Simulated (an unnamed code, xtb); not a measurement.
## C3H10AlNS: which of two isomers lies lower

Structure a: `C=[N][AlH2-][S+](C)C`, a singlet. Structure b: `CS/C=[CH]\[AlH2-][NH3+]`, a singlet. Both are isolated molecules in the gas phase, relaxed with B3LYP/def2-SVP; the shapes shown needn't be the lowest conformers.

a (Å):

```xyz
16

C     1.6228    1.1770    2.8133
C    -1.0156   -1.7752    0.8123
C    -0.5421    0.3406   -0.9603
Al   -1.2487    1.2766    2.1785
N     0.5493    0.9098    2.2163
S    -1.7984   -0.2343    0.2301
H     2.5944    0.7152    2.5214
H     1.7155    1.8831    3.6729
H    -1.6715    2.6618    1.5140
H    -2.1381    0.5475    3.2815
H    -1.6750   -2.1959    1.5836
H    -0.0336   -1.5378    1.2463
H    -0.9267   -2.4826   -0.0240
H     0.4162    0.4706   -0.4369
H    -0.4571   -0.3814   -1.7846
H    -0.8908    1.3067   -1.3500
```

b (Å):

```yaml
atoms:
  - { symbol: C, position_ang: [-0.5581, 3.5211, -0.2816] }
  - { symbol: C, position_ang: [1.2210, 1.4767, -0.9576] }
  - { symbol: C, position_ang: [1.8659, 0.4907, -0.3096] }
  - { symbol: Al, position_ang: [0.9707, -0.5368, 1.1463] }
  - { symbol: N, position_ang: [2.5839, -1.7594, 1.7196] }
  - { symbol: S, position_ang: [-0.5248, 1.7425, -0.6991] }
  - { symbol: H, position_ang: [-0.0289, 3.7185, 0.6619] }
  - { symbol: H, position_ang: [-1.6146, 3.8054, -0.1726] }
  - { symbol: H, position_ang: [-0.1126, 4.1191, -1.0917] }
  - { symbol: H, position_ang: [1.6804, 2.1205, -1.7230] }
  - { symbol: H, position_ang: [2.9113, 0.3468, -0.6351] }
  - { symbol: H, position_ang: [0.7694, 0.2179, 2.5447] }
  - { symbol: H, position_ang: [-0.0414, -1.7183, 0.7656] }
  - { symbol: H, position_ang: [2.8922, -2.3723, 0.9605] }
  - { symbol: H, position_ang: [3.3962, -1.2178, 2.0260] }
  - { symbol: H, position_ang: [2.3106, -2.3616, 2.5002] }
```

Question: Estimate E(b) − E(a) at the level CCSD(T)/def2-SVP + ΔMP2/def2-TZVPP.

Answer: Too close to call at this level: CCSD(T)/def2-SVP + ΔMP2/def2-TZVPP gives E(b) − E(a) = −5.84 kJ/mol.

Level by level:

```
                             level        geometry  E(b) − E(a) (kJ/mol)  departure from the last row (kJ/mol)  job, with rough time for the two
                    B3LYP/def2-SVP  B3LYP/def2-SVP                   +1.22                                 +7.05             optimisation, 1.8 min
                       HF/def2-SVP  B3LYP/def2-SVP                   +1.69                                 +7.53           part of the CCSD(T) run
                      MP2/def2-SVP  B3LYP/def2-SVP                   −9.61                                 −3.77           part of the CCSD(T) run
                  CCSD(T)/def2-SVP  B3LYP/def2-SVP                   −6.22                                 −0.38                      single point
CCSD(T)/def2-SVP + ΔMP2/def2-TZVPP  B3LYP/def2-SVP                   −5.84                                                      single point, 65 s
```

As drawn, b has 1 C=C, 1 C–Al, 3 N–H in place of 1 C=N, 1 Al–S, 3 C–H.

B3LYP/def2-SVP, HF/def2-SVP find them nearly level. The largest departure from CCSD(T)/def2-SVP + ΔMP2/def2-TZVPP is that of HF/def2-SVP, 7.53 kJ/mol. Levels run at GFN2-xTB geometries aren't shown. The last row adds to CCSD(T) the change of the MP2 difference between the two basis sets, here +0.38 kJ/mol.

With thermal terms from frequencies at re-optimised GFN2-xTB minima (ideal gas, soft modes damped towards free rotors, one conformer each, 298.15 K, 1 atm): the zero-point term adds +3.18 kJ/mol; ΔH is −4.22 and ΔG +0.99 kJ/mol.

The correlated steps freeze 14 core orbitals. Programs: unnamed code, xtb 6.7.1; the last row on 4 threads of Arm Neoverse V1 on a shared host.

Wall-clock times with 16 atoms in the input: unnamed code (10 runs), 0.18 to 59 s each. They ran on 4 threads of Arm Neoverse V1. Each time covers all that its run computed. The machines were shared with other jobs. The unnamed code was a development build.
